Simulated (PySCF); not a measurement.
Isomers of C5H14OSi3, one GFN2-xTB conformer each. Single-point energies are computed at PBE0/pcSseg-1 (PySCF, gas phase, no added dispersion term), electronic only.

Question: Rank them by PBE0/pcSseg-1 energy, lowest first (kJ/mol).
A. `[SiH3:1]/[CH:2]=[CH:3]/[Si@@H:4]([O:5][SiH3:6])[CH:7]1[CH2:8][CH2:9]1` with C2–C3–Si4–O5 -2°, C3–Si4–O5–Si6 52°, C3–Si4–C7–C8 -142°
B. `[CH:1]#[C:2][Si@@H:3]([CH2:4][CH3:5])[O:6][SiH2:7][SiH2:8][CH3:9]` with C2–Si3–C4–C5 174°, C2–Si3–O6–Si7 -59°, Si3–O6–Si7–Si8 35°, O6–Si7–Si8–C9 169°
C. `[O:1]=[CH:2][C:3]([SiH3:4])([SiH3:5])[SiH2:6][CH:7]1[CH2:8][CH2:9]1` with O1–C2–C3–Si4 121°, C2–C3–Si6–C7 68°, C3–Si6–C7–C8 161°
D. `[CH:1]#[C:2][CH2:3][C@@H:4]([CH3:5])[Si@H:6]([SiH3:7])[O:8][SiH3:9]` with C2–C3–C4–C5 175°, C3–C4–Si6–Si7 -65°, C4–Si6–O8–Si9 46°
E. `[CH:1]#[C:2][SiH2:3][SiH2:4][O:5][Si:6]([CH3:7])([CH3:8])[CH3:9]` with C2–Si3–Si4–O5 76°, Si3–Si4–O5–Si6 -29°
F. `[CH:1]#[C:2][SiH2:3][Si@H:4]([O:5][SiH3:6])[CH:7]([CH3:8])[CH3:9]` with C2–Si3–Si4–O5 -156°, Si3–Si4–O5–Si6 -67°, Si3–Si4–C7–C8 -61°
G. `[CH2:1]=[C:2]([CH3:3])[SiH2:4][O:5][SiH:6]1[CH2:7][SiH2:8][CH2:9]1` with C1–C2–Si4–O5 6°, C2–Si4–O5–Si6 78°, Si4–O5–Si6–C7 -33°, O5–Si6–C7–Si8 105°, Si6–C7–Si8–C9 8°, C7–Si8–C9–Si6 -8°, O5–Si6–C9–Si8 -107°
H. `[CH3:1][CH2:2][O:3][C:4]1=[CH:5][SiH2:6][C:7]1([SiH3:8])[SiH3:9]` with C1–C2–O3–C4 180°, C2–O3–C4–C5 0°
I. `[CH2:1]=[CH:2][Si@@H:3]([SiH2:4][O:5][SiH3:6])[CH:7]1[CH2:8][CH2:9]1` with C1–C2–Si3–Si4 98°, C2–Si3–Si4–O5 -172°, Si3–Si4–O5–Si6 41°, C2–Si3–C7–C8 -154°

Answer: G (0.0), E (51.2), B (108.3), A (125.2), I (148.2), F (160.2), D (208.8), C (280.2), H (289.1).

As drawn, the lowest has an Si–O bond, which the highest lacks. Neighbours about 10 kJ/mol apart or less (O=CC([SiH3])([SiH3])[SiH2]C1CC1 and CCOC1=C[SiH2]C1([SiH3])[SiH3]) can change places with a better method, another conformer or zero-point energy. GFN2-xTB itself gives, in the same order: 12.0, 93.3, 76.2, 0.0, 23.4, 40.1, 25.1, 241.2, 240.2. GFN2-xTB puts [SiH3]/C=C/[Si@@H](O[SiH3])C1CC1 lowest instead; measured from each level's own lowest isomer, the values differ by up to 183.7 kJ/mol (C#CC[C@@H](C)[Si@H]([SiH3])O[SiH3]: 25.1 against 208.8).

Which frontier levels, dipoles and rotational constants go with these structures?

```
                            SMILES  HOMO (eV, PBE0/pcSseg-1)  LUMO (eV)  dipole (D)       A, B, C (MHz)
      C=C(C)[SiH2]O[SiH]1C[SiH2]C1                     -7.57      -0.15        0.83  1740, 546.0, 514.3
       C#C[SiH2][SiH2]O[Si](C)(C)C                     -7.67      -0.56        0.69  1349, 581.3, 503.2
      C#C[Si@@H](CC)O[SiH2][SiH2]C                     -7.81      -0.63        1.07  1244, 561.0, 449.5
  [SiH3]/C=C/[Si@@H](O[SiH3])C1CC1                     -7.75      -0.71        0.88  1230, 546.8, 442.4
    C=C[Si@@H]([SiH2]O[SiH3])C1CC1                     -7.41      -0.67        0.73  1222, 609.9, 470.2
     C#C[SiH2][Si@H](O[SiH3])C(C)C                     -7.48      -0.46        0.98  1241, 602.0, 460.5
C#CC[C@@H](C)[Si@H]([SiH3])O[SiH3]                     -7.63      -0.34        1.14  1226, 582.0, 513.2
   O=CC([SiH3])([SiH3])[SiH2]C1CC1                     -7.66      -1.18        2.00  1459, 656.1, 601.9
     CCOC1=C[SiH2]C1([SiH3])[SiH3]                     -6.68       0.09        2.02  1220, 680.1, 619.0
```

Time and hardware: 9 timed runs behind this (PBE0/pcSseg-1 NMR shielding; inputs of 23 atoms) took 74 s to 2.4 min of wall time each (median 2 min), on one thread of Arm Neoverse N1 or Arm Neoverse V1. The hosts were shared with other jobs.
